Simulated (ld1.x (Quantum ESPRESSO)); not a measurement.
How hard is this hydrogen (H) RRKJ potential?

```
Element                 : hydrogen
Generator               : ld1.x (Quantum ESPRESSO) 7.5
Type                    : norm-conserving RRKJ (Kleinman–Bylander form)
Functional              : LDA (PZ)
Relativity              : non-relativistic
Frozen core             : none
Valence charge          : 1
Reference configuration : 1s0.75 (charge +0.25)
Partial waves           : 1s (bound): rc 1.20 bohr; 2p channel at 0.05 Ry: rc 1.30 bohr
Local potential         : the p channel
Core correction         : none
rho0                    : 0.005
```

The pseudo-atom Hamiltonian at the reference potential is diagonalised in spherical Bessel functions j_l(qr) that vanish at 20 bohr, with q² up to the cutoff. All-electron valence levels (Ry): 1s -0.6806.

Problem. How do the lowest levels (Ry) of each channel move with the cutoff, and are there ghosts?

Solution.

| cutoff (Ry) | s #1 | s #2 | p #1 | p #2 | d #1 | f #1 | Σ f·Δε (mRy) |
| --- | --- | --- | --- | --- | --- | --- | --- |
| 8 | -0.5816 | -0.0417 | -0.0327 | 0.0428 | 0.0363 | 0.0820 | 74.2 |
| 12 | -0.5946 | -0.0427 | -0.0328 | 0.0427 | 0.0363 | 0.0820 | 64.5 |
| 18 | -0.5988 | -0.0430 | -0.0328 | 0.0427 | 0.0363 | 0.0820 | 61.3 |
| 25 | -0.5990 | -0.0430 | -0.0328 | 0.0427 | 0.0363 | 0.0820 | 61.2 |
| 35 | -0.6007 | -0.0432 | -0.0328 | 0.0427 | 0.0363 | 0.0820 | 59.9 |
| 50 | -0.6132 | -0.0440 | -0.0328 | 0.0427 | 0.0363 | 0.0820 | 50.5 |
| 60 | -0.6258 | -0.0449 | -0.0328 | 0.0427 | 0.0363 | 0.0820 | 41.1 |
| 80 | -0.6549 | -0.0470 | -0.0328 | 0.0427 | 0.0363 | 0.0820 | 19.3 |
| 100 | -0.6755 | -0.0485 | -0.0328 | 0.0427 | 0.0363 | 0.0820 | 3.8 |
| 120 | -0.6801 | -0.0488 | -0.0328 | 0.0427 | 0.0363 | 0.0820 | 0.4 |
| 160 | -0.6805 | -0.0488 | -0.0328 | 0.0427 | 0.0363 | 0.0820 | 0.1 |
| 400 | -0.6805 | -0.0488 | -0.0328 | 0.0427 | 0.0363 | 0.0820 | 0.0 |

Result: no extra level below or beside the all-electron valence levels (s, p, d, f tested); 10 mRy is reached at 90 Ry and 1 mRy at 120 Ry.

The run behind this took 0.22 s on one thread (processor not recorded).
